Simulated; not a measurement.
`CSC(C)F` + `OC(F)F` → `CC(F)OC(F)F` + CH₃SH  (substitution at a C–S bond)

Program: an electronic-structure code. Geometries: PBE0-D4/def2-TZVP. ΔE: electronic, gas phase. CCSD(T)/CBS adds triple-zeta CCSD(T) − MP2 to the extrapolated MP2 energy (def2 sets, frozen cores). This one scheme is used for every species. DFT in def2-TZVPP. Each species was taken in one conformer, which may not be the lowest.

Question: Is it downhill or uphill in electronic energy at CCSD(T)/CBS, and by how much? (Best estimate.)

Answer: Computed: Uphill: ΔE = +13.5 kJ/mol.

Question: What do these levels give: ωB97X-V, r2SCAN, PBE0, SCS-MP2/def2-TZVPP, HF/CBS(def2), MP2/CBS(def2)? (Estimate.)

Answer: Computed: ωB97X-V 7.5, r2SCAN 10.9, PBE0 12.5, SCS-MP2/def2-TZVPP 10.6, HF/CBS(def2) -8.2, MP2/CBS(def2) 21.6 kJ/mol.

Largest T1 diagnostic among the species: 0.012.

The D4 term adds +4.5 kJ/mol with B3LYP and +2.2 kJ/mol with PBE0; it sums over pairs of atoms, weighted by their polarisabilities, and B3LYP, whose exchange is more repulsive, gets the larger term. From PBE to PBE0 (25 % exact exchange), in def2-TZVPP and without D4, ΔE moves by −3.5 kJ/mol. In def2-TZVPP, CCSD(T) changes the Hartree–Fock value by +16.0 kJ/mol (the triples alone add +2.7 kJ/mol) and MP2 changes it by +24.1 kJ/mol.

B3LYP here is the variant with VWN-RPA as its local correlation; programs differ in this.

Wall-clock times of runs on species here (6 to 12 atoms): PBE0-D4/def2-TZVPP single point (4 runs), 0.35 to 2.6 s each on 2 to 4 threads, plus one NVIDIA H100 GPU for one of the runs; PBE0-D4/def2-TZVP vibrational analysis (2 runs), 7.5 to 39 s each on 2 to 4 threads. They ran on various AMD EPYC, Arm Neoverse and Intel Xeon processors (where recorded). Some hosts and some GPUs were shared, and the program was a development build.
